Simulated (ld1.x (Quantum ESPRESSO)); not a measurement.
# PBE PAW dataset for Mo, scalar-relativistic all-electron reference.

```
Element                 : molybdenum (Mo)
Generator               : ld1.x (Quantum ESPRESSO) 7.5
Type                    : PAW
Functional              : PBE
Relativity              : scalar-relativistic
Frozen core             : [Ar] 3d10
Valence charge          : 14
Reference configuration : 4s2 4p6 4d5 5s0 5p1
Partial waves           : 4s (bound): rcut 1.45, rcutus 1.65 bohr; 5s (bound, empty): rcut 1.45, rcutus 1.65 bohr; 4p (bound): rcut 1.90, rcutus 2.30 bohr; 5p (bound): rcut 1.90, rcutus 2.30 bohr; 4d (bound): rcut 1.50, rcutus 1.75 bohr; 4d channel at 0.5 Ry: rcut 1.50, rcutus 1.75 bohr
Local potential         : all-electron potential smoothed inside 2.05 bohr (lloc = -1)
Core correction         : Bessel-smoothed model core inside 1.55 bohr
Augmentation charge     : PSQ, inside the norm-conserving radii
```

(1) Is the overlap operator S = 1 + Σ q|β⟩⟨β| positive definite (Bessel basis up to 400 Ry)?

Results:

(1) No: its lowest eigenvalue is -1.144, in the p channel, so the generalised eigenproblem breaks down once the basis is large enough.

Test run stopped at test 1 of 7 (negative rho).

The ghost test of this file was not conclusive. Its overlap operator is not positive definite in a basis up to 400 Ry (lowest eigenvalue s -0.23, p -1.14), so the file is unfit for use: the generalised eigenproblem breaks down once the basis is large enough, and its test numbers describe a broken file.

Run time: the run behind this needed 1.2 s of wall time on one thread (processor not recorded).
